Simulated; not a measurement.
Reactions of `O=COC[SiH2]Cl`.

Program: an electronic-structure code. Geometries: PBE0-D4/def2-TZVP. ΔE: electronic, gas phase. CCSD(T)/CBS adds triple-zeta CCSD(T) − MP2 to the extrapolated MP2 energy (def2 sets, frozen cores). This one scheme is used for every species. DFT in def2-TZVPP. One conformer a species, not always the lowest.

```json
{"reaction": "`O=COC[SiH2]Cl` + `O[SiH](O)S` → `O[SiH](O)S[SiH2]Cl` + `COC=O`", "B2PLYP (kJ/mol)": "-85", "CCSD(T)/CBS(def2) (kJ/mol)": "-87"}
{"reaction": "`O=COC[SiH2]Cl` + `NCF` → `O=CNCF` + `OC[SiH2]Cl`", "B2PLYP (kJ/mol)": "11", "CCSD(T)/CBS(def2) (kJ/mol)": "11"}
{"reaction": "`O=COC[SiH2]Cl` + CH₃NH₂ → `CNC[SiH2]Cl` + `O=CO`", "B2PLYP (kJ/mol)": "-17", "CCSD(T)/CBS(def2) (kJ/mol)": "-19"}
{"reaction": "`O=COC[SiH2]Cl` + `F[Si](F)(S)Cl` → `F[Si](F)(Cl)S[SiH2]Cl` + `COC=O`", "B2PLYP (kJ/mol)": "-77", "CCSD(T)/CBS(def2) (kJ/mol)": "-80"}
{"reaction": "`O=COC[SiH2]Cl` + `C=CNC` → `C=CN(C)[SiH2]Cl` + `COC=O`", "B2PLYP (kJ/mol)": "-88", "CCSD(T)/CBS(def2) (kJ/mol)": "-91"}
{"reaction": "`O=COC[SiH2]Cl` + H₂ → `C=O` + `OC[SiH2]Cl`", "B2PLYP (kJ/mol)": "30", "CCSD(T)/CBS(def2) (kJ/mol)": "27"}
{"reaction": "`O=COC[SiH2]Cl` + `C#C` → `C#CCOC=O` + `[SiH3]Cl`", "B2PLYP (kJ/mol)": "10", "CCSD(T)/CBS(def2) (kJ/mol)": "16"}
{"reaction": "`O=COC[SiH2]Cl` + CH₃OH → `COCOC=O` + `[SiH3]Cl`", "B2PLYP (kJ/mol)": "28", "CCSD(T)/CBS(def2) (kJ/mol)": "35"}
{"reaction": "`O=COC[SiH2]Cl` + `[SiH3]S` → `[SiH3]SC[SiH2]Cl` + `O=CO`", "B2PLYP (kJ/mol)": "-36", "CCSD(T)/CBS(def2) (kJ/mol)": "-43"}
{"reaction": "`O=COC[SiH2]Cl` + `C=C=N` → `C=C=N[SiH2]Cl` + `COC=O`", "B2PLYP (kJ/mol)": "-92", "CCSD(T)/CBS(def2) (kJ/mol)": "-86"}
```

Largest T1 diagnostic: 0.016, for `O=CO`.

Wall times of runs on species here (2 to 14 atoms): PBE0-D4/def2-TZVPP single point (25 runs), 0.05 to 15 s each on 2 to 4 threads, plus one NVIDIA H100 GPU for one of the runs; PBE0-D4/def2-TZVP vibrational analysis (20 runs), 0.15 s to 4.7 min each on 2 to 4 threads, plus one NVIDIA H100 GPU for 2 of the runs. They ran on various AMD EPYC, Arm Neoverse and Intel Xeon processors (where recorded). Some hosts and some GPUs were shared, and the program was a development build.
